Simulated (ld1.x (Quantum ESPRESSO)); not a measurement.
## Logarithmic derivatives: platinum, ultrasoft

platinum, ultrasoft, made with ld1.x (Quantum ESPRESSO) 7.5 (LDA (PZ), scalar-relativistic). Core [Kr] 4d10 4f14 5s2, reference 5p6 5d9 6s0 6p0 (charge +1). Waves: 6s (bound, empty): rcut 1.55, rcutus 2.05 bohr; 6s channel at -0.2 Ry: rcut 1.55, rcutus 2.05 bohr; 5p (bound): rcut 1.45, rcutus 1.50 bohr; 6p (bound, empty): rcut 1.45, rcutus 1.50 bohr; 5d (bound): rcut 1.30, rcutus 1.60 bohr; 5d channel at 4.3 Ry: rcut 1.30, rcutus 1.60 bohr. Local part: all-electron potential smoothed inside 1.30 bohr (lloc = -2). Core correction: none. Augmentation charge: PSQ, radius 1.00 bohr.

The phase is arctan(r·u′/u) with u = r·R(r), unwrapped; energies in Ry, scanned from -7 to 5 Ry. A pole is an energy at which the radial function vanishes at the test radius. The pseudo phase is shifted by a multiple of π to meet the all-electron one at the reference energy, and phase errors are pseudo minus all-electron; the curves can meet again beyond the range given. Levels narrower than the energy grid can be missing from the lists of poles.

For each channel, where are the poles, and over which energies does the pseudopotential scatter like the atom?

```json
{"channel": "s", "radius (bohr)": "2.25", "reference energy (Ry)": "-0.97", "poles, all-electron": "2.88", "poles, pseudo": "2.83", "unbroken range about the reference energy with phases within 0.05 rad": "the whole range", "phase error 1 Ry above the reference energy (rad)": "-0.000"}
{"channel": "p", "radius (bohr)": "2.25", "reference energy (Ry)": "-0.50", "poles, all-electron": "-4.60", "poles, pseudo": "-4.60", "unbroken range about the reference energy with phases within 0.05 rad": "below 0.5", "phase error 1 Ry above the reference energy (rad)": "+0.015"}
{"channel": "d", "radius (bohr)": "2.25", "reference energy (Ry)": "-1.07", "poles, all-electron": "-0.28", "poles, pseudo": "-0.28", "unbroken range about the reference energy with phases within 0.05 rad": "the whole range", "phase error 1 Ry above the reference energy (rad)": "+0.000"}
```

Note: ghost state, extra bound levels that the all-electron valence spectrum of the same l lacks: s at -96.0 eV (p, d not tested). A true bound ghost makes a file unfit for plane-wave use. Its overlap operator is not positive definite in a basis up to 400 Ry (lowest eigenvalue p -0.62, d -0.45), so the file is unfit for use: the generalised eigenproblem breaks down once the basis is large enough, and its test numbers describe a broken file.

Phases in the d channel:

```json
{"E (Ry)": "-7.00", "all-electron": "1.391", "pseudo": "1.392"}
{"E (Ry)": "-6.48", "all-electron": "1.383", "pseudo": "1.383"}
{"E (Ry)": "-5.96", "all-electron": "1.373", "pseudo": "1.373"}
{"E (Ry)": "-5.44", "all-electron": "1.361", "pseudo": "1.362"}
{"E (Ry)": "-4.92", "all-electron": "1.347", "pseudo": "1.347"}
{"E (Ry)": "-4.40", "all-electron": "1.329", "pseudo": "1.329"}
{"E (Ry)": "-3.88", "all-electron": "1.306", "pseudo": "1.306"}
{"E (Ry)": "-3.36", "all-electron": "1.272", "pseudo": "1.272"}
{"E (Ry)": "-2.84", "all-electron": "1.220", "pseudo": "1.220"}
{"E (Ry)": "-2.32", "all-electron": "1.122", "pseudo": "1.122"}
{"E (Ry)": "-1.80", "all-electron": "0.853", "pseudo": "0.854"}
{"E (Ry)": "-1.28", "all-electron": "-0.441", "pseudo": "-0.441"}
{"E (Ry)": "-0.76", "all-electron": "-1.373", "pseudo": "-1.373"}
{"E (Ry)": "-0.24", "all-electron": "-1.582", "pseudo": "-1.582"}
{"E (Ry)": "0.28", "all-electron": "-1.681", "pseudo": "-1.680"}
{"E (Ry)": "0.80", "all-electron": "-1.752", "pseudo": "-1.752"}
{"E (Ry)": "1.32", "all-electron": "-1.823", "pseudo": "-1.822"}
{"E (Ry)": "1.84", "all-electron": "-1.909", "pseudo": "-1.908"}
{"E (Ry)": "2.36", "all-electron": "-2.038", "pseudo": "-2.037"}
{"E (Ry)": "2.88", "all-electron": "-2.274", "pseudo": "-2.272"}
{"E (Ry)": "3.40", "all-electron": "-2.787", "pseudo": "-2.784"}
{"E (Ry)": "3.92", "all-electron": "-3.599", "pseudo": "-3.598"}
{"E (Ry)": "4.44", "all-electron": "-4.110", "pseudo": "-4.109"}
{"E (Ry)": "4.96", "all-electron": "-4.341", "pseudo": "-4.341"}
```

Cost: the run behind this took 2.6 s (wall time) on one thread (processor not recorded).
